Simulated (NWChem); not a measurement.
```tsv
	SMILES	formula	geometry optimised at
A	[Cl][Pb][I]	PbICl, singlet	PBE-D3(BJ)/def2-SVP
B	CN1C=C[SiH2]1	C3H7NSi	PBE0/def2-SVP
C	[Ti]([F])([F])([OH])[OH]	TiH2O2F2	PBE-D3(BJ)/def2-SVP
D	[TiH3][Br]	TiH3Br	PBE0/def2-SVP
```

Rank by dipole moment, lowest first, as NWChem gives it at PW91/def2-SVP; def2 core potentials past Kr. Flexible species stand in one conformer each, which need not be the lowest.

D (0.07 D), B (1.03 D), C (3.21 D), A (3.84 D)
